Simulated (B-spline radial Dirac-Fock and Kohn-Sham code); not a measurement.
**Relativistic shifts of the levels of Rn⁸⁰⁺**

System: Rn⁸⁰⁺, [He] 2s2 2p2.

Both columns are ΔSCF binding energies of the configuration average from a radial atomic solver: non-relativistic Hartree-Fock with a point nucleus, and Dirac-Fock with a finite nucleus and the Coulomb interaction alone, averaged over the two j levels with weights 2j+1.

| shell | Hartree-Fock (eV) | Dirac-Fock (eV) | shift (eV) | shift (%) |
| --- | --- | --- | --- | --- |
| 1s | 97184.6 | 108975.3 | +11790.64 | +12.13 |
| 2s | 23214.9 | 26782.1 | +3567.28 | +15.37 |
| 2p | 22999.5 | 24462.2 | +1462.71 | +6.36 |

Relativity binds 1s, 2s, 2p more strongly, among those listed most of all 2s in relative terms.

Values without a named source are computed, but for edge energies of neutral atoms, which are taken from tables.
